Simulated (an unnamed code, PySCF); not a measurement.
Gas-phase reaction in SMILES: C=C=C=O + 2 C (CH4) → 2 C=C (C2H4) [ethene] + C=O (CH2O) [formaldehyde]
Each molecule is optimised on its own at B3LYP-D3(BJ)/def2-TZVP (unnamed code). Unstable Hartree-Fock reference: C=C=C=O.

Property: bond separation energy (enthalpy at 298 K, with B3LYP-D3(BJ) rigid-rotor harmonic-oscillator terms from PySCF), in kcal/mol. Valence correlation only, unless marked. Spin-orbit coupling is left out. No relativistic terms. Basis-set limits of correlation are two-point, X^-3; Hartree-Fock from the larger set. The bracket is a focal-point correction in the basis named.

```tsv
level	program	bond separation energy (kcal/mol)	minus last row
HF/6-31G	unnamed code	-5.2	-7.7
HF/cc-pVDZ	unnamed code	-3.4	-5.9
HF/cc-pVQZ	unnamed code	-4.8	-7.3
revPBE-D4/def2-TZVPD	unnamed code + dftd4	12.2	9.7
TPSS-D4/def2-TZVPD	PySCF + dftd4	10.9	8.4
M06-L/def2-TZVPD	PySCF	17.3	14.8
PBE0/def2-SVP	unnamed code	10.2	7.7
PBE0-D3(BJ)/def2-TZVP	unnamed code + dftd3	9.0	6.5
HSE06-D4/def2-TZVPD	unnamed code + dftd4	9.0	6.5
CAM-B3LYP-D3(BJ)/def2-TZVPD	unnamed code + dftd3	5.1	2.6
wB97X-V/def2-TZVPD	unnamed code	3.8	1.3
B2GP-PLYP-D4/def2-TZVPD	unnamed code + dftd4	6.5	4.0
RPA@PBE/cc-pVQZ	unnamed code	2.9	0.4
SCS-MP2/6-31G	unnamed code	2.5	0.0
SCS-MP2/cc-pwCVTZ	unnamed code	4.7	2.2
CCSD(T)/6-31G	unnamed code	-0.5	-3.0
CCSD(T)/6-31G*	unnamed code	3.5	1.0
CCSD(T)/cc-pVTZ	unnamed code	3.5	1.0
RI-MP2/CBS(aug-cc-pVTZ,aug-cc-pVQZ)+[CCSD(T)-MP2]/aug-cc-pVDZ	unnamed code	2.5	0.0
RI-MP2/CBS(cc-pVTZ,cc-pVQZ)+[CCSD(T)-MP2]/cc-pVTZ	unnamed code	3.0	0.5
RI-MP2/CBS(aug-cc-pVTZ,aug-cc-pVQZ)+[CCSD(T)-MP2]/aug-cc-pVTZ	unnamed code	2.5	0.0
```
